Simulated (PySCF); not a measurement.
SMILES O([SiH2]OC)C (CAM-B3LYP/def2-SVP optimised geometry):

```
13

Si    -0.368     0.684     0.000
O     -0.974    -0.020     1.358
C     -0.770    -1.352     1.753
O     -0.857    -0.179    -1.322
C     -0.164    -0.442    -2.510
H      1.128     0.684     0.000
H     -0.909     2.062     0.000
H     -1.329    -1.535     2.683
H     -1.128    -2.062     0.988
H      0.297    -1.563     1.950
H      0.930    -0.483    -2.356
H     -0.488    -1.414    -2.912
H     -0.372     0.326    -3.275
```

Level of theory: CAM-B3LYP/def2-TZVP in PySCF.

Q: What are the frontier orbital energies and the dipole moment?

A: HOMO-2 -10.25 eV, HOMO-1 -9.87 eV, HOMO -9.52 eV, LUMO 1.69 eV, LUMO+1 1.94 eV; dipole moment 1.76 D.

On the same geometry PySCF 2.14.0 with PBE/def2-TZVP gives HOMO-2 -7.24 eV, HOMO-1 -6.83 eV, HOMO -6.57 eV, LUMO -0.07 eV, LUMO+1 0.16 eV; dipole moment 1.59 D.

Meta-Löwdin charges at CAM-B3LYP/def2-TZVP: Si1 1.10, O2 -0.62, C3 -0.10, O4 -0.63, C5 -0.10, H6 -0.16, H7 -0.13, H8 0.12, H9 0.11, H10 0.10, H11 0.10, H12 0.12, H13 0.10.
